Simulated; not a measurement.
Np60+, configuration [Ar] 3d10 4s2 4p3.

Method: Dirac Kohn-Sham, BLYP, spin-unpolarised, spherical densities, finite nucleus; open shells fill j = l - 1/2 first; Fermi nuclear charge, rms radius 5.7436 fm; computed with a radial shooting solver on a logarithmic mesh with Libxc functionals.

Energy parts (eV):
part                       energy
total                  -704078.22
kinetic                 883605.02
electron-nucleus      -1696160.41
Hartree                 117920.51
exchange-correlation     -9443.33

Orbitals (lengths in bohr, moments of r in powers of bohr):
| orbital | occ. | eigenvalue (eV) | <r^2> | small-component weight |
|---|---|---|---|---|
| 1s1/2 | 2 | -122342.3 | 0.0002542 | 1.30e-01 |
| 2s1/2 | 2 | -25827.45 | 0.003724 | 3.09e-02 |
| 2p1/2 | 2 | -25078.62 | 0.002555 | 3.11e-02 |
| 2p3/2 | 4 | -21025.53 | 0.003709 | 2.62e-02 |
| 3s1/2 | 2 | -9029.380 | 0.02338 | 1.10e-02 |
| 3p1/2 | 2 | -8695.244 | 0.02088 | 1.09e-02 |
| 3p3/2 | 4 | -7721.413 | 0.02643 | 9.56e-03 |
| 3d3/2 | 4 | -7204.687 | 0.01963 | 9.39e-03 |
| 3d5/2 | 6 | -7004.949 | 0.02108 | 9.05e-03 |
| 4s1/2 | 2 | -4399.075 | 0.09054 | 5.01e-03 |
| 4p1/2 | 2 | -4250.766 | 0.08772 | 4.94e-03 |
| 4p3/2 | 1 | -3914.281 | 0.1037 | 4.50e-03 |
| 4d3/2 | 0 | -3691.697 | 0.09497 | 4.33e-03 |
| 4d5/2 | 0 | -3621.714 | 0.09922 | 4.22e-03 |
| 5s1/2 | 0 | -2604.261 | 0.2569 | 2.79e-03 |

The highest occupied level is 4p3/2 at -3914.3 eV. The density falls to 0.001 e/bohr^3 at r = 0.75 bohr.

Time and hardware: the run behind this took 0.1 s of wall time on one thread (processor not recorded).
